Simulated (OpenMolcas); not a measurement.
## Pa3+ in cubic eightfold coordination: ligands and hosts compared

```yaml
Program: OpenMolcas
Method: CASSCF
Active_space: 2 electrons in 7 orbitals (5f)
Spin-orbit_coupling: RASSI with atomic mean-field integrals over the reference wave functions
```

Distances were set from a Shannon-type radius of the metal (high-spin where two are listed) plus a fixed donor radius (F 1.31 Å), in hosts weighted 0.65 to 0.35 with the host's distance in the model lattice. Anionic complexes are neutralised by point charges, and hosts are embedded clusters. Ligand basis ANO-RCC-VDZP. States (labels of O, the rotations of Oh). Energies in cm-1 above the lowest state or level, χT in cm3 K/mol; under a threefold ground state the first gap can be a small split of the lowest multiplet, not the spin-orbit step.

```csv
Ligand or host,R (Å),Metal basis,Outer charge (e at Å behind ligand),Ground state,First state of that spin,First gap with spin-orbit (degeneracies),Width of lowest J,χT at 300 K
F,2.48,ANO-RCC-VDZP,0.62 at 2.8,3T1,3E 21.0,"1067 (3, 2)",1138,1.169
SrF2,2.49,ANO-RCC-VDZP,,3T1,3E 37.6,"1127 (3, 3)",1171,1.137
CaF2,2.44,ANO-RCC-VDZP,,3T1,3E 50.1,"1230 (3, 3)",1291,1.093
```

The rows also differ in their outer charges, so part of each step comes from that.

The width of the lowest J multiplet rises in the order F < SrF2 < CaF2, by a factor of 1.13 from first to last.

Without dynamic correlation the ligand-field splitting of an f shell can come out too small, at times by half. No measured value stands beside these numbers; the geometry is a model, was not optimised and need not be the one that this ion takes.

Time and hardware: 3 timed runs behind this (inputs of 9 to 21 atoms) took 44 to 50 s of wall time each, on one thread of Arm Neoverse V1. Launch command: `OMP_NUM_THREADS=1 MOLCAS_MEM=2457 MOLCAS_PROJECT=a pymolcas a.inp > a.log`. The machines were shared with other jobs, which can slow a run.
